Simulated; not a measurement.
The numbers below are computed, except where a source is named.
Question: The table gives one normalised radial function P(r) = r R(r) of Ra57+ in [Ar] 3d10 4s2 4p1 (r in bohr). Code: a radial shooting solver on a logarithmic mesh with Libxc functionals. Model: non-relativistic Kohn-Sham, LDA (Slater exchange, Perdew-Wang correlation), spin-unpolarised, spherical densities, point nucleus; relativity is left out, which matters for an element this heavy.

r,P
0.001037,0.1524
0.001475,0.2083
0.002114,0.2815
0.00303,0.3700
0.004309,0.4643
0.006176,0.5490
0.008852,0.5813
0.01269,0.4965
0.01804,0.2307
0.02586,-0.2458
0.03706,-0.7697
0.0527,-0.9156
0.07554,-0.2361
0.1083,0.9804
0.1552,1.1952
0.2207,-0.4868
0.3163,-2.0751
0.4533,-1.4119
0.6446,-0.3001
0.9239,-0.0143

Which n and l does it have? It may be an empty orbital.

Answer: n = 4, l = 0: the number of nodes gives n - l - 1 = 3, the rise at small r (about r^(l+1)) gives l, and the extent must fit the shell. The curve is that of 4s. 4s: eigenvalue -3521.6 eV, 3 radial nodes at r = 0.0218, 0.0812, 0.204 bohr, <r> = 0.337 bohr, 90 % of the charge inside 0.473 bohr.

The calculation behind this took 0.06 s (wall time) on one thread (processor not recorded).
